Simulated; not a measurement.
Molecule: CH₇N₂Si, charge 0, multiplicity 2. It need not be the lowest isomer of its formula. 
Structure (B3LYP-D3(BJ)/def2-TZVP minimum search):
```xyz
11

C      1.5264    -0.8564     0.2954
Si    -0.0278    -0.0566    -0.4195
N     -1.5089    -0.6880     0.1919
N      0.0189     1.5944     0.1066
H      1.5367    -0.7363     1.3831
H      2.4316    -0.4057    -0.1175
H      1.5477    -1.9228     0.0674
H     -2.0454    -1.3937    -0.2816
H     -2.0058    -0.2606     0.9585
H     -0.7093     2.2329    -0.1760
H      0.9049     2.0719     0.1772
```
Charge 0, spin multiplicity 2.

Dipole moments at this geometry, in debye (magnitudes).

```
level                    program  dipole (D)
-----------------------  -------  ----------
BLYP/def2-TZVPD          unnamed        0.94
r2SCAN/def2-TZVPD        unnamed        0.95
B97M-V/def2-TZVPD        unnamed        0.92
B3LYP/def2-TZVPD         unnamed        0.88
PBE0/def2-TZVPD          unnamed        0.90
BHLYP/def2-TZVPD         unnamed        0.81
r2SCAN0/def2-TZVPD       unnamed        0.88
HSE06/def2-TZVPD         unnamed        0.90
CAM-B3LYP/def2-TZVPD     unnamed        0.85
LC-wPBE/def2-TZVPD       unnamed        0.84
wB97M-V/def2-TZVPD       unnamed        0.87
wB97X-V/def2-TZVPD       unnamed        0.88
CCSD(T)/aug-cc-pV(D+d)Z  unnamed        0.89
```
